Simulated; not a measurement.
Reactions of `[CH3][In]([CH3])[F]`.

Gas-phase electronic energies from the program, PBE0-D4/def2-TZVP geometries. CCSD(T)/CBS adds triple-zeta CCSD(T) − MP2 to the extrapolated MP2 energy (def2 sets, frozen cores). This one scheme is used for every species. DFT in def2-TZVPP. Elements past krypton have def2 core potentials. For Ge, Hf, I, In, Se, Ti outer-core shells are correlated without core-valence functions, which leaves a few kJ/mol of doubt a bond. Scalar relativity is left out up to krypton. Each species was taken in one conformer, which may not be the lowest.

```csv
reaction,CCSD(T)/def2-SVP (kJ/mol),PBE-D4 (kJ/mol),B97M-V (kJ/mol)
`[CH3][In]([CH3])[F]` + `Fc1c(F)c(F)c(Cl)c(F)c1F` → `[CH3][In]([F])[Cl]` + `Cc1c(F)c(F)c(F)c(F)c1F`,-206,-173,-193
`[CH3][In]([CH3])[F]` + `C[N](C)[GeH]` → `[CH3][InH][CH3]` + `C[N](C)[Ge][F]`,-27,-30,-34
`[CH3][In]([CH3])[F]` + CH₃OH → `C[O][In]([CH3])[F]` + CH₄,-60,-47,-58
`[CH3][In]([CH3])[F]` + CH₃NH₂ → `C[NH][In]([CH3])[F]` + CH₄,-38,-25,-29
`[CH3][In]([CH3])[F]` + HI → `[CH3][In]([F])[I]` + CH₄,-176,-163,-170
`[CH3][In]([CH3])[F]` → `C[CH](F)[InH2]`,199,213,205
`[CH3][In]([CH3])[F]` + H₂Se → `[CH3][In]([F])[SeH]` + CH₄,-139,-133,-137
`[CH3][In]([CH3])[F]` + `CC1=CC(C(F)(F)F)=[O+][Ti-]([CH3])([F])([Cl])[O]1` → `CC1=CC(C(F)(F)F)=[O+][In-]([CH3])([CH3])[O]1` + `[CH3][Ti]([F])([F])[Cl]`,-61,-60,-59
`[CH3][In]([CH3])[F]` + `[CH3][Hf]([F])([F])[Cl]` → `[CH3][In]([F])[Cl]` + `[CH3][Hf]([CH3])([F])[F]`,77,75,72
`[CH3][In]([CH3])[F]` + GeH₄ → `[CH3][In]([F])[GeH3]` + CH₄,-78,-80,-72
```

Q: Give the CCSD(T)/CBS values in the same order. (Estimate.)

A: Computed: -187, -25, -50, -31, -169, 232, -134, -57, 77, -74 kJ/mol.

Largest T1 diagnostic: 0.022, for `[CH3][Ti]([F])([F])[Cl]`.

Wall times of runs on species here (2 to 23 atoms): PBE-D4/def2-TZVPP single point (24 runs), 0.3 to 7 s each on 2 to 11 threads, plus one NVIDIA H100 GPU for 4 of the runs; PBE0-D4/def2-TZVP vibrational analysis (22 runs), 1.7 s to 3.7 min each on 2 to 4 threads, plus one NVIDIA H100 GPU for 4 of the runs. They ran on various AMD EPYC, Arm Neoverse and Intel Xeon processors (where recorded). Some hosts and some GPUs were shared, and the program was a development build.
